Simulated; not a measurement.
Species: neutral neon. Configuration: [He] 2s1.5 2p6 3s0.5 (fractional occupations, a model configuration).

Calculated with a radial shooting solver on a logarithmic mesh with Libxc functionals: Dirac Kohn-Sham, Wu-Cohen GGA, spin-unpolarised, spherical densities, point nucleus.

Energy parts (hartree):
part                      energy
total                 -128.15022
kinetic                128.14988
electron-nucleus      -307.82739
Hartree                 63.49284
exchange-correlation   -11.96555

Orbitals (lengths in bohr, moments of r in powers of bohr):
| orbital | occ. | eigenvalue (hartree) | <1/r> | <r^4> | <r> |
|---|---|---|---|---|---|
| 1s1/2 | 2 | -30.77546 | 9.620 | 0.002968 | 0.1581 |
| 2s1/2 | 1.5 | -1.56535 | 1.660 | 1.782 | 0.8828 |
| 2p1/2 | 2 | -0.71813 | 1.492 | 3.340 | 0.9269 |
| 2p3/2 | 4 | -0.71406 | 1.487 | 3.376 | 0.9294 |
| 3s1/2 | 0.5 | -0.05933 | 0.2430 | 2133 | 5.354 |
| 3p1/2 | 0 | -0.01580 | 0.1476 | 14610 | 8.571 |
| 3p3/2 | 0 | -0.01577 | 0.1475 | 14660 | 8.578 |

The highest occupied level is 3s1/2 at -1.614 eV. The density falls to 0.001 e/bohr^3 at r = 3.14 bohr.

The run behind this took 0.12 s (wall time) on one thread (processor not recorded).
